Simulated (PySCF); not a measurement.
Job file and geometry (Å, from PBE0-D3(BJ)/def2-SVP) of an NMR shielding run on SMILES [GeH2], GeH$_{2}$, PySCF, GIAO B3LYP/pcSseg-1 Ge:pcSseg-2 NMR shielding, non-relativistic, gas phase; density fitting, a coarse starting grid and PySCF grid level 2 are the driver's defaults:

```
{"job": {"kind": "nmr", "xc": "B3LYP", "basis": {"default": "pcSseg-1", "Ge": "pcSseg-2"}, "pop": false}, "charge": 0, "multiplicity": 1}
Ge     0.004841    -0.008579    -0.748360
H      1.133437    -0.018159     0.381791
H     -1.138279     0.026738     0.366569
```

Q: What does the program print?

A: 
```
coarse grid: 12360 points
cycle   1  E = -2078.1958808723  dE = -8.446e-01  |g| = 1.026e+00  |ddm| = 1.329e+00
cycle   2  E = -2078.1671424331  dE =  2.874e-02  |g| = 1.172e+00  |ddm| = 6.098e-01
cycle   3  E = -2078.2405321107  dE = -7.339e-02  |g| = 9.795e-02  |ddm| = 3.587e-01
cycle   4  E = -2078.2410511734  dE = -5.191e-04  |g| = 4.032e-03  |ddm| = 2.640e-02
cycle   5  E = -2078.2410581493  dE = -6.976e-06  |g| = 1.532e-03  |ddm| = 8.697e-03
final grid: 23784 points
cycle   6  E = -2078.2410359750  dE = -1.362e-07  |g| = 1.913e-03  |ddm| = 3.480e-03
cycle   7  E = -2078.2410358941  dE =  8.085e-08  |g| = 2.717e-03  |ddm| = 3.185e-03
cycle   8  E = -2078.2410365507  dE = -6.566e-07  |g| = 1.907e-04  |ddm| = 1.268e-03
cycle   9  E = -2078.2410365657  dE = -1.492e-08  |g| = 2.620e-06  |ddm| = 2.828e-04
cycle  10  E = -2078.2410365657  dE =  6.821e-12  |g| = 1.369e-07  |ddm| = 3.260e-06
converged SCF energy = -2078.2410365657

GIAO shielding tensors (ppm)
atom      isotropic    diamagn.    paramagn.     s11        s22        s33       span
  0 Ge    -521.064    2755.773   -3276.836  -3389.723    -24.078   1850.610   5240.333
  1 H       17.578      27.738     -10.160      6.479     22.375     23.881     17.401
  2 H       17.578      27.738     -10.160      6.479     22.375     23.881     17.402
```

Q: Turn these shieldings into chemical shifts. δ = σ(ref) − σ, references computed at the same level: ¹H (σ = 31.38 ppm) against TMS.

A: Averaging equivalent atoms: H 1/2: 13.80 ppm. No reference was computed at this level for Ge. 

Relativistic effects, spin–orbit coupling among them, are left out; they matter for Ge and for the light atoms bonded to it.

Size and cost of the density-fitted run: 73 basis functions, 0.8 s wall time on 1 thread of an x86-64 server CPU, shared host.
